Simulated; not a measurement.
Consider the ligand exchange at a Ga–C bond: `C=C[CH2][GaH2]` + PH₃ → `[PH2][GaH2]` + `C=CC`.

Computed with an electronic-structure code on PBE0-D4/def2-TZVP structures; ΔE is electronic, products minus reactants. CBS: MP2 limit from def2 TZ/QZ plus the TZ coupled-cluster correction, frozen cores. This one scheme is used for every species. Functionals use def2-TZVPP. For Ga outer-core shells are correlated without core-valence functions, which leaves a few kJ/mol of doubt a bond. Scalar relativity is left out up to krypton. Each species was taken in one conformer, which may not be the lowest.

CCSD(T)/CBS gives -0.50 eV.

(1) Another level gave -0.59 eV. Which?
A. PBE-QIDH/def2-TZVPP
B. CAM-B3LYP/def2-TZVPP
C. BLYP-D4/def2-TZVPP
D. BHLYP/def2-TZVPP

Largest T1 diagnostic among the species: 0.014.

Answers

(1) C. BLYP-D4 -0.59, PBE-QIDH -0.54, CAM-B3LYP -0.64, BHLYP -0.70 eV.

From r2SCAN to r2SCAN0 (25 % exact exchange), in def2-TZVPP and without D4, ΔE moves by −0.03 eV. In def2-TZVPP, CCSD(T) changes the Hartree–Fock value by +0.32 eV (the triples alone add +0.05 eV) and MP2 changes it by +0.40 eV. At CCSD(T), def2-SVP lies −0.10 eV from the extrapolated value and def2-TZVPP −0.00 eV.

CCSD(T)/CBS has its own doubt, a few kJ/mol and more with outer-core shells, so smaller differences from it don't rank the levels.

Wall times of runs on species here (4 to 11 atoms): BLYP-D4/def2-TZVPP single point (4 runs), 0.6 to 2.1 s each; PBE0-D4/def2-TZVP vibrational analysis (4 runs), 8.5 s to 2.1 min each. They ran on 2 to 4 threads of Arm Neoverse N1 or Arm Neoverse V2 (where recorded). Some hosts were shared, so the times are rough. The program was a development build.
